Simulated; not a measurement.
Input:

Input:
```yaml
crystal:
  periodic: [false, false, false]
  atoms:
    - {symbol: Ta, position_ang: [0.18903893, 0.01764093, 0.24473479]}
    - {symbol: O, position_ang: [1.53795057, -0.80356101, -0.47784188]}
    - {symbol: O, position_ang: [-0.63822648, -1.15055263, 1.22810046]}
    - {symbol: Cl, position_ang: [-1.23515497, 0.84383067, -1.40398282]}
basis:
  gaussian:
    orbitals: def2-TZVPD
hamiltonian:
  xc: {name: wB97X}
```

### Question
What final total energy does it print?

### Answer
-667.85258 Eh (wB97X/def2-TZVPD). The basis has 169 functions.
